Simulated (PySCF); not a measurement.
Several orderings of computed values.

Each SMILES stands for a single optimised conformer of the isolated species, non-relativistic unless stated. Electronic properties by PySCF.

Dipoles, sizes and rotational constants follow the conformer. The torsions of the flexible species, by atom-mapped SMILES:
- `[CH2:1]=[C:2][CH2:3][CH2:4][CH2:5][NH2:6]`: C1–C2–C3–C4 2°, C2–C3–C4–C5 173°, C3–C4–C5–N6 69°, H–N6–C5–C4 -67°, H–N6–C5–C4 174°
- `[CH3:1][CH:2][C@@H:3]1[CH2:4][CH2:5][NH:6]1`: C1–C2–C3–C4 -142°
- `[CH3:1][N:2][CH2:3][CH:4]1[CH2:5][CH2:6]1`: C1–N2–C3–C4 -125°, N2–C3–C4–C5 166°
- `[CH3:1][NH:2][CH:3][CH:4]1[CH2:5][CH2:6]1`: C1–N2–C3–C4 159°, N2–C3–C4–C5 -161°
- `[CH2:1]=[C:2][C@H:3]([CH3:4])[NH:5][CH3:6]`: C1–C2–C3–C4 112°, C2–C3–N5–C6 -71°
- `[CH3:1][CH2:2][CH2:3][C@@H:4]([F:5])[C:6]([CH3:7])[Cl:8]`: C1–C2–C3–C4 -177°, C2–C3–C4–F5 65°, C3–C4–C6–C7 -72°
- `[H]/[N:6]=[CH:5]\[CH2:4][CH:3][CH2:2][CH3:1]`: C1–C2–C3–C4 -151°, C2–C3–C4–C5 -86°, C3–C4–C5–N6 95°

**Question.** Rank by isotropic g value, highest first (unrestricted B3LYP/pcH-1, mean-field spin–orbit at GFN2-xTB geometries).
A. `C[N]CC1CC1` [radical]
B. `C=[C][C@H](C)NC` [radical]
C. `C1C(C1)[CH]NC` [radical]
D. `C[CH][C@@H]1CCN1` [radical]
E. `C=[C]CCCN` [radical]
F. `F[C@@H]([C](Cl)C)CCC` [radical]

**Answer.** F (2.00521), A (2.00437), C (2.00268), D (2.00244), B (2.00229), E (2.00219).

**Question.** By how much do the two ends of that ranking differ?

**Answer.** By 0.00302, between `CCC[C@@H](F)[C](C)Cl` [doublet state] and `C=[C]CCCN` [doublet state].

**Question.** Rank by smallest rotational constant, lowest first (GFN2-xTB).
A. `C=[C]CCCN` [radical]
B. `C[N]CC1CC1` [radical]
C. `[H]/N=C\C[CH]CC` [radical]
D. `C[CH][C@@H]1CCN1` [radical]

**Answer.** A (1.454 GHz), C (1.611 GHz), B (1.771 GHz), D (2.000 GHz).

Timing: 7 timed runs behind this (inputs of 16 to 19 atoms) took 40 s to 2 min of wall time each (median 45 s), on one thread of various Arm Neoverse and Intel Xeon processors. The hosts were shared, so the times are rough.
